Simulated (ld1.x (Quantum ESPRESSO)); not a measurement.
polonium, TM: configuration errors across variants

Po, norm-conserving Troullier–Martins (Kleinman–Bylander form), made with ld1.x (Quantum ESPRESSO) 7.5 (LDA (PZ), scalar-relativistic). Core [Xe] 4f14, reference 5d10 6s2 6p4. Waves: 6p (bound): rc 1.85 bohr; 5d (bound): rc 1.45 bohr; 6s (bound): rc 1.50 bohr. Local part: the s channel. Core correction: none.

All-electron excitation energies from the reference (eV): (1) 5d10 6s2 6p3 9.433; (2) 5d10 6s2 6p2 26.717; (3) 5d10 6s2 6p1 52.592; (4) 5d9 6s2 6p5 29.283; (5) 5d10 6s1 6p5 11.562; (6) 5d10 6s2 6p4.3 -1.441; (7) 5d10 6s2 6p0 87.607; (8) 5d10 6s2 6p4 spin -0.442; (9) 5d10 6s2 6p3 spin 8.223.

Spin tests fill each open shell by Hund’s rule, majority spin first.

3 further variants failed, have other tests or another functional or relativity, and are left out.

Errors AE − PS in meV (a dash: test not solved or not reliable):

| change | (1) | (2) | (3) | (4) | (5) | (6) | (7) | (8) | (9) | bound ghosts |
| --- | --- | --- | --- | --- | --- | --- | --- | --- | --- | --- |
| base | -2.3 | -2.0 | +1.3 | -104 | 0.0 | +0.8 | +4.8 | +6.6 | +16 | none |
| wave 6p (bound): rc 1.85 bohr becomes 6p (bound): rc 2.54 bohr | -2.8 | -4.6 | -6.0 | -139 | -2.1 | +0.8 | -11 | +8.0 | +20 | none |
| wave 5d (bound): rc 1.45 bohr becomes 5d (bound): rc 1.78 bohr | -2.3 | -2.0 | +1.3 | -101 | 0.0 | +0.8 | +4.8 | +6.6 | +16 | none |
| core correction a·sin(br)/r model core inside 0.78 bohr | -2.7 | -5.0 | -9.7 | -147 | -4.1 | +0.8 | -26 | +2.0 | +1.1 | none |
| all radii scaled by about 1.30 (s 1.94, p 2.40, d 1.88 bohr) | -2.6 | -3.7 | -3.6 | -208 | -3.7 | +0.8 | -7.7 | +9.2 | +24 | none |

Give the same row for: wave 6s (bound): rc 1.50 bohr becomes 6s (bound): rc 2.16 bohr.

-1.9, -0.6, +2.4, -148, -2.1, +0.8, -1.6, +6.5, +16; bound ghosts: none.

Run times: 6 timed runs behind this needed 2.2 to 2.3 s of wall time each (median 2.3 s), on one thread (processor not recorded).
